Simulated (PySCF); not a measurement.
NMR problem set

Calculated, not measured (PySCF 2.14): GFN2-xTB geometry, σ from GIAO-PBE0/pcSseg-1. Equivalent nuclei averaged, relativity neglected, single conformer, no solvent.

Chemical shifts δ = σref − σ; TMS for $^{1}$H (σ = 31.72 ppm), $^{13}$C (σ = 186.93 ppm), all at this level. Splittings of carbon signals by F and P are missing where no couplings were computed. Where no couplings were computed, multiplicities follow the n + 1 count of equivalent neighbours, and m marks all less simple cases (inequivalent or close neighbours, rings, F or P nearby). Shifts are as computed. Against solution values, carbons near 30 ppm lie about +3 ppm off and those near 130 ppm about +5 ppm. Of 1211 compounds with measured shifts, 218 miss one by over three times the rms of a fit or turn the order of signals round; such compounds aren't used in these exercises.

Question: C7H8FOP. $^{1}$H NMR (500 MHz, computed): δ 7.71 (m, 1H), 6.71 (m, 1H), 5.91 (m, 1H), 5.73 (m, 1H), 5.53 (m, 1H), 2.06 (s, 3H). $^{13}$C{$^{1}$H} NMR (computed): δ 174.4 (C), 160.0 (C), 141.1 (CH), 133.2 (C), 131.5 (CH2), 119.2 (CH), 13.6 (CH3). Give a structure.

Answer: SMILES C=CC1=C[P@@H](=O)C(F)=C1C. 7 carbon signals for 7 carbons: no two carbons are equivalent. Carbon types of the structure: 3 × C, 2 × CH, 1 × CH2, 1 × CH3, leaving 1 H on heteroatoms. δC 174.4, 160.0, 133.2: fully substituted alkene carbon. δC 141.1, 119.2: alkene CH; the olefinic region. δC 131.5: terminal =CH2 carbon; an sp2 carbon of a C=C bond. δH 6.71, 5.53: hydrogen on an alkene CH; olefinic region.

This is the structure that produced the data.

Question: C8H14N2. $^{1}$H NMR (400 MHz, computed): δ 4.02 (d, 2H), 3.24 (s, 3H), 2.16 (s, 3H), 2.10 (q, 2H), 1.90 (t, 1H), 1.10 (t, 3H). $^{13}$C{$^{1}$H} NMR (computed): δ 136.0, 85.5, 81.9, 49.3, 42.6, 42.5, 15.9, 15.6. Give a structure.

Answer: `C#CCN(C)/N=C(\C)CC`. The formula gives 3 degrees of unsaturation (no ring in the answer). 8 carbon signals for 8 carbons: no two carbons are equivalent. Carbon types of the structure: 2 × C, 1 × CH, 2 × CH2, 3 × CH3, which accounts for all hydrogens. δC 136.0: C=N carbon. δC 85.5: alkyne carbon; the triple bond shields along its axis, which puts it between sp3 and sp2 carbons. δC 81.9: terminal alkyne carbon; sp carbons lie upfield of alkene carbons because the cylindrical π system leaves one tensor component strongly shielded. δC 49.3: methyl carbon bonded to N; pulled downfield by the heteroatom.

The data come from this structure; uniqueness wasn't tested.

Of two timed runs behind this (PBE0/pcSseg-1 NMR shielding; inputs of 18 to 24 atoms), the shorter took 42 s of wall time and the longer 68 s, on one thread of Arm Neoverse V1 or Arm Neoverse V2. The hosts were shared with other jobs.
